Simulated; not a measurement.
Problem. Species: Lr2+. Configuration: [Rn] 5f14 7s1 (the NIST ground configuration). Method: non-relativistic Kohn-Sham, exchange-only r2SCAN, spin-polarised, spherical densities, point nucleus; open shells are filled with parallel spins first (spin-orbit coupling, left out, can overturn this in heavy ions); meta-GGA in the generalised Kohn-Sham scheme; relativity is left out, which matters for an element this heavy; computed with a radial shooting solver on a logarithmic mesh with Libxc functionals. Some entries of the table are withheld. Estimate them.

orbital  occ.  eigenvalue (hartree)  <1/r> (bohr^-1)  <r> (bohr)
1s up       1             -4672.234            102.4     0.01467
1s down     1             -4672.233            102.4     0.01467
2s up       1             -830.6994            24.42     0.06113
2s down     1             -830.6993            24.42     0.06113
2p up       3             -806.5189            24.46     0.05149
2p down     3             -806.5187            24.46     0.05149
3s down     1             -217.8422            9.724      0.1508
3s up       1             -217.8422            9.724      0.1508
3p up       3             -205.7396            9.687      0.1427
3p down     3             -205.7395            9.687      0.1427
3d up       5             -183.1452            9.644      0.1231
3d down     5             -183.1452            9.644      0.1231
4s up       1             -58.69713            4.515      0.3149
4s down     1             -58.69686            4.515      0.3149
4p up       3             -52.85362            4.440      0.3128
4p down     3             -52.85334            4.440      0.3128
4d up       5             -41.91581            4.300      0.3055
4d down     5             -41.91554            4.300      0.3055
4f up       7             -26.63330            4.098      0.2859
4f down     7             -26.63309            4.098      0.2859
5s up       1             -13.44600            2.151      0.6337
5s down     1             -13.44546            2.151      0.6337
5p up       3             -11.00544            2.064      0.6542
5p down     3             -11.00487            2.064      0.6542
5d up       5              -6.64540            1.871      0.7080
5d down     5              -6.64461            1.871      0.7079
6s up       1              -2.24451           0.8918       1.440
6s down     1              -2.24424           0.8909       1.440
6p up       3              -1.56250           0.7927       1.608
6p down     3              -1.56058           0.7950       1.600
5f up       7              -1.40008            1.429         (1)
5f down     7              -1.39792            1.430         (2)
6d up       0              -0.60587              (3)       2.365
6d down     0              -0.57228              (4)       2.223
7s up       1              -0.55847           0.3367       3.641
7p up       0              -0.41679           0.3010       4.085

Solution. 
(1) 5f up <r> (bohr): 0.9194
(2) 5f down <r> (bohr): 0.9181
(3) 6d up <1/r> (bohr^-1): 0.5378
(4) 6d down <1/r> (bohr^-1): 0.5687

Timing: the run behind this needed 0.38 s on one thread (processor not recorded).
